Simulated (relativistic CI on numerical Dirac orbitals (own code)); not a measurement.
Line list: Electric-dipole lines, Bh78+

Computed by Dirac-Coulomb-Breit CI, separate exchange-only KLI orbitals for each configuration, model QED (radiative potential, 1s self-energy scaled to tabulated hydrogen-like ionisation energies), unscaled Slater integrals (own radial code, finite nucleus).

CI space (outside the closed core [Ar]): 3d¹⁰4s, 3d¹⁰4p, 3d¹⁰4d, 3d¹⁰4f, 3d¹⁰5s, 3d¹⁰5p, 3d¹⁰5d, 3d¹⁰5f, 3d¹⁰5g, 3d⁹4s², 3d⁹4p², 3d⁸4s4p², 3d¹⁰6s, 3d⁹4p4d, 3d⁹4s4p, 3d¹⁰6p. Levels of other configurations are missing.

| λ vac (Å) | Lower | Upper | A (s⁻¹) | gf | Branching (%) |
| --- | --- | --- | --- | --- | --- |
| 4.8469 | 3d¹⁰4p ²P°3/2 [3] | 3d¹⁰5d ²D5/2 [12] | 5.03e+13 | 1.06e+00 | 89.5 |
| 5.1367 | 3d¹⁰4d ²D3/2 [4] | 3d¹⁰5f ²F°5/2 [13] | 9.55e+13 | 2.27e+00 | 92.1 |
| 5.3959 | 3d¹⁰4d ²D5/2 [5] | 3d¹⁰5f ²F°7/2 [15] | 1.04e+14 | 3.62e+00 | 99.3 |
| 5.9219 | 3d¹⁰4f ²F°5/2 [6] | 3d¹⁰5g ²G7/2 [16] | 1.77e+14 | 7.45e+00 | 96.2 |
| 6.0176 | 3d¹⁰4f ²F°7/2 [7] | 3d¹⁰5g ²G9/2 [17] | 1.80e+14 | 9.77e+00 | 99.7 |
| 6.5041 | 3d¹⁰4p ²P°3/2 [3] | 3d¹⁰5s ²S1/2 [8] | 7.04e+13 | 8.93e-01 | 77.7 |
| 7.1504 | 3d¹⁰4d ²D3/2 [4] | 3d¹⁰5p ²P°1/2 [9] | 3.78e+13 | 5.79e-01 | 44.9 |
| 12.057 | 3d⁹4p² ²D3/2 [30] | 3d⁹4p4d ²D°3/2 [86] | 2.47e+13 | 2.16e+00 | n/a |
| 12.062 | 3d⁹4p² ²D5/2 [23] | 3d⁹4p4d ²D°5/2 [62] | 2.59e+13 | 3.38e+00 | n/a |
| 12.122 | 3d⁹4p² ²D5/2 [23] | 3d⁹4p4d ²F°7/2 [61] | 2.50e+13 | 4.41e+00 | n/a |
| 12.129 | 3d⁹4p² ²D3/2 [30] | 3d⁹4p4d ²F°5/2 [85] | 2.54e+13 | 3.36e+00 | n/a |
| 12.138 | 3d⁹4p² ²D5/2 [23] | 3d⁹4p4d ²P°3/2 [60] | 2.49e+13 | 2.20e+00 | n/a |
| 12.168 | 3d⁹4p² ²F7/2 [47] | 3d⁹4p4d ²G°9/2 [114] | 1.57e+13 | 3.49e+00 | n/a |
| 12.188 | 3d⁹4p² ²G7/2 [66] | 3d⁹4p4d ²H°9/2 [147] | 1.96e+13 | 4.37e+00 | n/a |
| 12.199 | 3d¹⁰4p ²P°1/2 [2] | 3d¹⁰4d ²D3/2 [4] | 1.85e+13 | 1.65e+00 | 99.6 |
| 12.200 | 3d⁹4p² ²G9/2 [43] | 3d⁹4p4d ²H°11/2 [107] | 1.96e+13 | 5.24e+00 | n/a |
| 12.683 | 3d¹⁰5p ²P°3/2 [10] | 3d¹⁰6s ²S1/2 [28] | 2.59e+13 | 1.25e+00 | 33.3 |
| 12.831 | 3d⁹4s4p ⁴F°9/2 [32] | 3d⁹4p² ⁴F9/2 [88] | 1.31e+13 | 3.24e+00 | 42.3 |
| 12.870 | 3d⁹4s4p ⁴D°5/2 [18] | 3d⁹4p² ²F5/2 [42] | 8.24e+12 | 1.23e+00 | 50.9 |
| 12.937 | 3d⁹4s4p ²F°7/2 [19] | 3d⁹4p² ²F7/2 [47] | 7.48e+12 | 1.50e+00 | 48.3 |
| 12.945 | 3d⁹4s² ²D5/2 [14] | 3d⁹4s4p ²D°5/2 [39] | 2.15e+13 | 3.24e+00 | 99.8 |
| 12.954 | 3d⁹4s4p ⁴D°5/2 [18] | 3d⁹4p² ⁴D7/2 [40] | 1.20e+13 | 2.41e+00 | 74.0 |
| 12.955 | 3d⁹4s² ²D3/2 [22] | 3d⁹4s4p ²D°3/2 [54] | 2.18e+13 | 2.20e+00 | 96.4 |
| 12.957 | 3d⁹4s4p ²F°5/2 [20] | 3d⁹4p² ²F7/2 [47] | 7.72e+12 | 1.56e+00 | 49.9 |
| 12.988 | 3d⁹4s² ²D5/2 [14] | 3d⁹4s4p ²P°3/2 [38] | 2.14e+13 | 2.17e+00 | 39.1 |
| 12.989 | 3d⁹4s4p ²P°3/2 [26] | 3d⁹4p² ²F5/2 [68] | 1.21e+13 | 1.84e+00 | 21.6 |
| 13.001 | 3d⁹4s² ²D3/2 [22] | 3d⁹4s4p ²F°5/2 [53] | 2.13e+13 | 3.23e+00 | 99.6 |
| 13.014 | 3d⁹4s² ²D5/2 [14] | 3d⁹4s4p ²F°7/2 [37] | 2.14e+13 | 4.34e+00 | 99.7 |
| 13.036 | 3d⁹4s4p ²F°5/2 [25] | 3d⁹4p² ²G7/2 [66] | 1.51e+13 | 3.08e+00 | 99.1 |
| 13.043 | 3d⁹4s4p ²F°7/2 [19] | 3d⁹4p² ²G9/2 [43] | 1.51e+13 | 3.86e+00 | 99.1 |
| 13.047 | 3d⁹4s4p ²D°5/2 [39] | 3d⁹4p² ²D5/2 [93] | 1.64e+13 | 2.50e+00 | 48.4 |
| 13.152 | 3d¹⁰4s ²S1/2 [1] | 3d¹⁰4p ²P°3/2 [3] | 1.56e+13 | 1.62e+00 | 100.0 |
| 13.255 | 3d⁹4s4p ²F°5/2 [53] | 3d⁹4p² ²F7/2 [119] | 1.60e+13 | 3.36e+00 | 51.5 |
| 13.273 | 3d⁹4s4p ²F°7/2 [37] | 3d⁹4p² ⁴F9/2 [88] | 1.56e+13 | 4.13e+00 | 50.4 |
| 13.768 | 3d¹⁰5d ²D3/2 [11] | 3d¹⁰6p ²P°1/2 [29] | 1.62e+13 | 9.20e-01 | 21.8 |
| 25.425 | 3d¹⁰5p ²P°1/2 [9] | 3d¹⁰5d ²D3/2 [11] | 5.77e+12 | 2.24e+00 | 15.3 |
| 27.394 | 3d¹⁰5s ²S1/2 [8] | 3d¹⁰5p ²P°3/2 [10] | 4.63e+12 | 2.08e+00 | 15.8 |
| 30.036 | 3d¹⁰4d ²D3/2 [4] | 3d¹⁰4f ²F°5/2 [6] | 1.16e+12 | 9.43e-01 | 97.1 |
| 30.426 | 3d¹⁰4p ²P°3/2 [3] | 3d¹⁰4d ²D5/2 [5] | 1.64e+12 | 1.37e+00 | 99.2 |
| 30.743 | 3d⁹4p² ²G9/2 [43] | 3d⁹4p4d ²H°11/2 [73] | 1.48e+12 | 2.52e+00 | n/a |
| 39.125 | 3d¹⁰4d ²D5/2 [5] | 3d¹⁰4f ²F°7/2 [7] | 5.69e+11 | 1.04e+00 | 99.9 |
| 49.362 | 3d¹⁰6s ²S1/2 [28] | 3d¹⁰6p ²P°3/2 [31] | 1.73e+12 | 2.53e+00 | 6.7 |
| 62.247 | 3d¹⁰5p ²P°3/2 [10] | 3d¹⁰5d ²D5/2 [12] | 5.43e+11 | 1.89e+00 | 1.0 |
| 64.538 | 3d¹⁰5d ²D3/2 [11] | 3d¹⁰5f ²F°5/2 [13] | 4.15e+11 | 1.56e+00 | 0.4 |
| 84.230 | 3d¹⁰5d ²D5/2 [12] | 3d¹⁰5f ²F°7/2 [15] | 2.03e+11 | 1.73e+00 | 0.2 |

Terms are leading LS components. Brackets give the number of a level in order of energy, since labels repeat. The list gives strong lines, with weight on those to low levels, without lines whose two gauges differ by over a factor of 2.5, among the lowest 168 of 379 levels, so that lines to higher ones, which can be the strongest, are missing. Levels whose partners in the same complex of configurations lie outside the list can be far off, and so can their lines. Rates are taken at the computed energies, electric ones in the length gauge.

At this charge energies of transitions that change n are usually good to better than 1 %, and those within a shell (Δn = 0) to a few per cent.

LS names give the leading component of a level, which can be under half, so a name can repeat, a term be missing and a line seem to break the LS rules.

Time and hardware: the calculation behind this took 1.3 s on one thread (processor not recorded).
